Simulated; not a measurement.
Species: Fm IV. Configuration: [Rn] 5f10 7s1 (not the ground configuration). All-electron calculation, Dirac Kohn-Sham, exchange-only B88, spin-unpolarised, spherical densities, point nucleus; open shells fill j = l - 1/2 first. Program: a radial shooting solver on a logarithmic mesh with Libxc functionals. Some entries of the table are withheld. Estimate them.

orbital  occ.  eigenvalue (hartree)  <1/r> (bohr^-1)  r(max) (bohr)
1s1/2       2             -5241.001            145.0       0.006885
2s1/2       2             -1012.257            37.36        0.04243
2p1/2       2             -978.0444            37.16        0.02950
2p3/2       4             -762.7817            25.12        0.03955
3s1/2       2             -263.0505            13.41         0.1205
3p1/2       2             -247.6225            13.27         0.1110
3p3/2       4             -196.9358            10.07         0.1307
3d3/2       4             -173.5831            9.977        0.09983
3d5/2       6             -163.8658            9.396         0.1049
4s1/2       2             -71.10027            5.744         0.2672
4p1/2       2             -64.00761            5.619         0.2625
4p3/2       4             -50.24576            4.524         0.2999
4d3/2       4             -39.30871            4.351         0.2864
4d5/2       6             -36.87134            4.146         0.2967
4f5/2       6             -22.45874            3.908         0.2475
4f7/2       8             -21.78172            3.832         0.2519
5s1/2       2             -17.35930            2.607         0.5434
5p1/2       2             -14.44360            2.490         0.5548
5p3/2       4             -10.86878            2.071         0.6289
5d3/2       4                   (1)            1.854         0.6651
5d5/2       6                   (2)            1.772         0.6881
6s1/2       2              -3.43983              (3)          1.130
6p1/2       2              -2.54506           0.9884          1.218
6p3/2       4              -1.93819           0.8136          1.419
5f5/2       6              -1.50432            1.292         0.8082
5f7/2       4              -1.42421            1.258         0.8244
7s1/2       1              -0.95083           0.4441          2.630

Answer. 
(1) 5d3/2 eigenvalue (hartree): -6.66173
(2) 5d5/2 eigenvalue (hartree): -6.13148
(3) 6s1/2 <1/r> (bohr^-1): 1.103

The run behind this took 0.37 s of wall time on one thread (processor not recorded).
